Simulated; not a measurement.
All-electron atom: Bh I in [Rn] 5f14 6d6 7s1 (not the ground configuration).

Calculated with a radial shooting solver on a logarithmic mesh with Libxc functionals: Dirac Kohn-Sham, PBE, spin-unpolarised, spherical densities, point nucleus; open shells fill j = l - 1/2 first.

Energy parts (hartree):
| part | energy |
|---|---|
| total | -41885.2704 |
| kinetic | 57885.8369 |
| electron-nucleus | -114287.1585 |
| Hartree | 15158.5466 |
| exchange-correlation | -642.4954 |

Orbitals (lengths in bohr, moments of r in powers of bohr; <r^-3> diverges for s and p1/2):
orbital  occ.  eigenvalue (hartree)  <r^-3>      <r>      <r^2>       <r^4>  small-component weight
1s1/2       2             -6253.430       -  0.01063  0.0001634   8.184e-08                1.85e-01
2s1/2       2             -1242.737       -  0.04373   0.002345  0.00001016                4.51e-02
2p1/2       2             -1202.265       -  0.03450   0.001551   5.511e-06                4.52e-02
2p3/2       4             -892.8158   62070  0.04706   0.002705  0.00001446                3.52e-02
3s1/2       2             -328.1661       -   0.1153    0.01541   0.0003646                1.58e-02
3p1/2       2             -310.1361       -   0.1074    0.01362   0.0003008                1.57e-02
3p3/2       4             -236.0639   16500   0.1297    0.01962   0.0006036                1.27e-02
3d3/2       4             -210.0121    2979   0.1109    0.01444   0.0003671                1.26e-02
3d5/2       6             -196.7039    2062   0.1171    0.01597   0.0004403                1.20e-02
4s1/2       2             -90.97865       -   0.2480    0.06965    0.006942                6.04e-03
4p1/2       2             -82.58665       -   0.2445    0.06829    0.006828                5.93e-03
4p3/2       4             -61.87879    4725   0.2860    0.09296     0.01250                4.79e-03
4d3/2       4             -49.39068   826.9   0.2781    0.08908     0.01208                4.56e-03
4d5/2       6             -45.90604   553.3   0.2894    0.09626     0.01404                4.32e-03
4f5/2       6             -29.47227   148.0   0.2696    0.08409     0.01204                3.97e-03
4f7/2       8             -28.46789   135.2   0.2749    0.08730     0.01292                3.86e-03
5s1/2       2             -22.24563       -   0.4960     0.2754      0.1055                2.21e-03
5p1/2       2             -18.66487       -   0.5077     0.2899      0.1188                2.09e-03
5p3/2       4             -12.97494    1289   0.5920     0.3936      0.2192                1.64e-03
5d3/2       4              -7.92385   199.4   0.6346     0.4569      0.3091                1.40e-03
5d5/2       6              -7.10362   130.4   0.6614     0.4962      0.3654                1.31e-03
5f5/2       6              -1.32092   23.01   0.8230     0.8005       1.169                8.54e-04
5f7/2       8              -1.17119   20.49   0.8456     0.8469       1.326                8.16e-04
6s1/2       2              -3.51332       -    1.054      1.239       2.186                5.91e-04
6p1/2       2              -2.34613       -    1.149      1.482       3.229                4.95e-04
6p3/2       4              -1.33422   209.6    1.412      2.246       7.615                3.27e-04
6d3/2       4              -0.16246   14.61    2.177      5.711       67.21                1.38e-04
6d5/2       2              -0.10714   8.190    2.435      7.268       116.7                1.11e-04
7s1/2       1              -0.25028       -    2.943      9.868       156.9                6.96e-05

The highest occupied level is 6d5/2 at -2.915 eV. The density falls to 0.001 e/bohr^3 at r = 4.70 bohr. Summed over all electrons, <r^2> = 83.86 bohr^2, which gives a Langevin (diamagnetic) susceptibility term of -66.4 x 10^-6 cm^3/mol.

Timing: the run behind this took 0.32 s (wall time) on one thread (processor not recorded).
